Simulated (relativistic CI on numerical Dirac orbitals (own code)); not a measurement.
## Cubic crystal-field splitting of Md²⁺ by operator equivalents

Problem. Md²⁺ (5f13) sits in a cubic field with the Wybourne parameters B⁴₀ = -3540 and B⁶₀ = 1130 cm⁻¹. Find the levels of its ground J multiplet, neglecting the mixing with the other J.

Working.
1. One f hole has the ground level ²F7/2 with g_J = 8/7 and the Stevens factors β = −2/1155 and γ = 4/27027.
2. Stevens form: B₄ = β B⁴₀/8 = 0.7662 and B₆ = γ B⁶₀/16 = 0.01045 cm⁻¹, in H = B₄(O₄⁰ + 5O₄⁴) + B₆(O₆⁰ − 21O₆⁴).
3. For J = 7/2 the eigenvalues are E(Γ6) = 840B₄ − 25200B₆ = 380.2, E(Γ7) = −1080B₄ − 15120B₆ = -985.6 and E(Γ8) = 120B₄ + 20160B₆ = 302.7 cm⁻¹.
4. Order and energies above the lowest: Γ7 0.0, Γ8 1288.2, Γ6 1365.8 cm⁻¹. A Γ7 ground doublet has the isotropic |g| = 3.429.

Check. Diagonalising spin-orbit coupling (free-ion gap 15895 cm⁻¹, from a Dirac-Coulomb-Breit calculation) and field together in all 14 states gives Γ7 0.0, Γ8 1359.5, Γ6 1437.2 cm⁻¹, with |g| = 3.496. The other multiplet starts at 16349 cm⁻¹; the differences from the hand values come from J mixing and grow with the ratio of the field to that gap.
